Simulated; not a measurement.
Program: an electronic-structure code.

Input file:

```yaml
crystal:
  lattice:
    - [0.0, 5.43, 5.43]
    - [5.43, 0.0, 5.43]
    - [5.43, 5.43, 0.0]
  atoms:
    - { symbol: Si, position: [0.00694005, 0.01257187, -0.0317573] }
    - { symbol: Si, position: [0.11823251, 0.15657847, 0.11225413] }
    - { symbol: Si, position: [0.00693718, 0.0125609, 0.51157072] }
    - { symbol: Si, position: [0.17771168, 0.10787655, 0.60686317] }
    - { symbol: Si, position: [-0.05255425, 0.5179575, 0.01695863] }
    - { symbol: Si, position: [0.1182269, 0.61325484, 0.11226236] }
    - { symbol: Si, position: [0.00693662, 0.46925785, 0.51157194] }
    - { symbol: Si, position: [0.11821366, 0.61326038, 0.65557529] }
    - { symbol: Si, position: [0.48922994, 0.01477218, -0.00235173] }
    - { symbol: Si, position: [0.63593928, 0.12717505, 0.1100432] }
    - { symbol: Si, position: [0.54872516, -0.01578487, 0.48317848] }
    - { symbol: Si, position: [0.63593424, 0.12717647, 0.62613965] }
    - { symbol: Si, position: [0.48922752, 0.498683, -0.00235247] }
    - { symbol: Si, position: [0.576431, 0.64164359, 0.14061297] }
    - { symbol: Si, position: [0.4892186, 0.49868469, 0.51374553] }
    - { symbol: Si, position: [0.63593383, 0.61108457, 0.62613893] }
    - { symbol: Au, position: [0.06257436, 0.81292127, 0.3119087] }
magnetization:
  spin_polarized: true
basis:
  ecutwfc: 420.0
kpoints:
  mp_grid: { grid: [2, 2, 2] }
hamiltonian:
  xc: lda
  pseudopotentials: { kind: paw, paw: { folder: soft_1 } }
scf:
  occupations: { method: gaussian, width: 0.05 }
  lower_state_search: "off"
  max_iter: 75
neb:
  images: 5
  f_tol: 0.05
  initial_path: linear
  max_iterations: 8
  spring: 1.0
  final_atoms:
    - { symbol: Au, position: [0.31247794, 0.81278783, 0.31228286] }
    - { symbol: Si, position: [0.62672049, 0.61092703, 0.62652639] }
    - { symbol: Si, position: [0.51213087, 0.46910804, 0.51194938] }
    - { symbol: Si, position: [0.65613741, 0.61310628, 0.11262837] }
    - { symbol: Si, position: [0.51432326, 0.49853199, -0.00196812] }
    - { symbol: Si, position: [0.60742266, 0.10772872, 0.60723685] }
    - { symbol: Si, position: [0.48374899, -0.01594082, 0.48355812] }
    - { symbol: Si, position: [0.62672081, 0.12702632, 0.1104247] }
    - { symbol: Si, position: [0.51214008, 0.01243705, -0.03138787] }
    - { symbol: Si, position: [0.11281772, 0.61310823, 0.65594373] }
    - { symbol: Si, position: [-0.00177446, 0.4985328, 0.51412603] }
    - { symbol: Si, position: [0.14119122, 0.64149497, 0.1409945] }
    - { symbol: Si, position: [0.01751908, 0.51781684, 0.01732531] }
    - { symbol: Si, position: [0.11061615, 0.12702716, 0.62652763] }
    - { symbol: Si, position: [-0.03119863, 0.01243174, 0.51195316] }
    - { symbol: Si, position: [0.11280835, 0.15643991, 0.11262124] }
    - { symbol: Si, position: [-0.00177426, 0.01462828, -0.00196693] }
  order_check: true
```

Run as:

```bash
$ dft run input.yaml --threads 2 --pin off --max-ram 5120MiB --backend cpu --events-out ev --progress --plain --runs-dir out
```

Problem. Does this input run?

Solution. The input was rejected before any iteration.

```
Error: 2 input errors — fix all and re-run
  1. invalid value for `neb.final_atoms`: atom 0 is Au but atom 0 of crystal.atoms is Si — the final endpoint must list the same atoms in the same order
  2. invalid value for `neb.final_atoms`: atom 16 is Si but atom 16 of crystal.atoms is Au — the final endpoint must list the same atoms in the same order
```

Timing: the LDA path search behind this (17 atoms in its input) lasted 0.03 s of wall time on 2 threads of Arm Neoverse V1. The host was shared with other jobs. The program was a development build.
